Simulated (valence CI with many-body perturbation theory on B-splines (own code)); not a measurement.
# Valence orbitals of Md96+

Calculated by configuration interaction combined with many-body perturbation theory (CI+MBPT): three valence electrons over a frozen Dirac-Fock core [He], a basis of 11 s, 11 p, 10 d, 8 f, 5 g, 2 h functions for each j, with the one-electron correlation potential Σ1, the two-electron term Σ2, the three-electron term Σ3, Breit, model QED; selected CI, second order for the rest, scaled by the run's own slope (own B-spline code, finite nucleus).

No measured spectrum was set against this ion. As an estimate, large intervals hold to a few tenths of a per cent, small ones and those within an open d or f shell to about a per cent.

These are the spectroscopic orbitals of the CI (the correlating ones are not listed), shaped by the core and the other valence electrons. h is the expectation value of the core's Dirac-Fock operator, without the valence repulsion; Σ1 is computed up to l = 3 at one energy for each symmetry, that of its lowest orbital but kept below the first core excitation, so for empty shells it is not the orbital's own correlation shift; Breit and QED include the response of the core, and the two lowest orbitals of each symmetry also the frequency dependence of Breit exchange, which makes a step in that column.

| Orbital | h (hartree) | Σ1 (cm⁻¹) | Breit (cm⁻¹) | QED (cm⁻¹) | ⟨r⟩ (bohr) |
| --- | --- | --- | --- | --- | --- |
| 2s1/2 | -1530.8 | -2153 | 394791 | 559243 | 0.04721 |
| 3s1/2 | -647.98 | -586 | 106226 | 159036 | 0.1140 |
| 4s1/2 | -351.97 | -233 | 40770 | 63983 | 0.2120 |
| 5s1/2 | -219.92 | -115 | 20001 | 31690 | 0.3409 |
| 6s1/2 | -150.12 | -65.0 | 11240 | 17897 | 0.5007 |
| 7s1/2 | -108.89 | -40.1 | 6930 | 11068 | 0.6914 |
| 2p1/2 | -1518.8 | -7817 | 815260 | 98031 | 0.03742 |
| 3p1/2 | -644.84 | -1916 | 205869 | 21034 | 0.1047 |
| 4p1/2 | -350.74 | -745 | 76507 | 8067 | 0.2030 |
| 5p1/2 | -219.31 | -364 | 37223 | 3927 | 0.3323 |
| 6p1/2 | -149.78 | -204 | 20831 | 2200 | 0.4925 |
| 7p1/2 | -108.68 | -126 | 12814 | 1355 | 0.6835 |
| 2p3/2 | -1270.4 | -2505 | 178306 | 101250 | 0.04811 |
| 3p3/2 | -570.73 | -638 | 53271 | 27125 | 0.1203 |
| 4p3/2 | -319.98 | -255 | 31844 | 11020 | 0.2239 |
| 5p3/2 | -203.82 | -127 | 16108 | 5524 | 0.3586 |
| 6p3/2 | -140.93 | -72.1 | 9236 | 3153 | 0.5242 |
| 7p3/2 | -103.16 | -44.9 | 5779 | 1967 | 0.7205 |
| 3d3/2 | -569.87 | -273 | 6478 | 1477 | 0.1004 |
| 4d3/2 | -319.62 | -124 | 3630 | 1220 | 0.2042 |
| 5d3/2 | -203.63 | -64.9 | 1650 | 742 | 0.3391 |
| 6d3/2 | -140.82 | -37.9 | 999 | 462 | 0.5050 |
| 7d3/2 | -103.09 | -24.0 | 645 | 303 | 0.7016 |
| 3d5/2 | -552.5 | -190 | 1886 | 8199 | 0.1052 |
| 4d5/2 | -312.21 | -84.8 | 1073 | 3968 | 0.2102 |
| 5d5/2 | -199.83 | -44.4 | 509 | 2135 | 0.3463 |
| 6d5/2 | -138.62 | -25.9 | 310 | 1264 | 0.5135 |
| 7d5/2 | -101.71 | -16.4 | 201 | 806 | 0.7114 |
| 4f5/2 | -312.16 | -18.7 | 36.9 | -830 | 0.1797 |
| 5f5/2 | -199.81 | -10.9 | 30.9 | -383 | 0.3160 |
| 6f5/2 | -138.61 | -6.7 | 16.8 | -207 | 0.4833 |
| 7f5/2 | -101.7 | -4.4 | 11.8 | -125 | 0.6814 |
| 4f7/2 | -308.7 | -16.2 | 11.4 | 860 | 0.1829 |
| 5f7/2 | -198.02 | -9.3 | 9.5 | 482 | 0.3196 |
| 6f7/2 | -137.58 | -5.7 | 4.9 | 292 | 0.4875 |
| 7f7/2 | -101.05 | -3.7 | 3.5 | 189 | 0.6862 |
| 5g7/2 | -198.02 |  | 0.1 | -287 | 0.2785 |
| 6g7/2 | -137.57 |  | 0.2 | -166 | 0.4464 |
| 7g7/2 | -101.05 |  | 0.1 | -104 | 0.6452 |
| 5g9/2 | -196.97 |  | 0.0 | 230 | 0.2809 |
| 6g9/2 | -136.97 |  | 0.1 | 135 | 0.4491 |
| 7g9/2 | -100.67 |  | 0.0 | 86.0 | 0.6482 |
| 6h9/2 | -136.97 |  |  |  | 0.3975 |
| 6h11/2 | -136.57 |  |  |  | 0.3995 |

Among the shells of the start configuration 2s2 2p1, Σ1 is largest in size for 2p1/2, where it is 0.0023 % of h.

Lowest root of each symmetry, sizes in configuration state functions:

```csv
J,Parity,Roots,Reference,Variational,Second order,Change by selected CI (cm⁻¹),Change by second order (cm⁻¹)
1/2,even,27,82,15052,7468,-32945,0
3/2,even,32,120,25252,22386,-17793,0
5/2,even,26,121,27736,34548,-19484,-1
7/2,even,13,89,21815,29498,-8080,-6
9/2,even,6,60,13097,20669,-11675,-3
11/2,even,1,26,3475,6592,-8679,0
13/2,even,1,10,4124,5595,-11294,-1
1/2,odd,26,80,14796,7695,-29314,0
3/2,odd,34,122,25166,22529,-21013,0
5/2,odd,24,116,26497,32209,-19656,-1
7/2,odd,15,92,22713,32715,-14176,-2
9/2,odd,5,55,11127,17780,-7935,-6
11/2,odd,2,29,5625,11437,-11336,-2
```

The calculation behind this took 71 s of wall time on one thread of Arm Neoverse V2. The host was shared with other jobs.
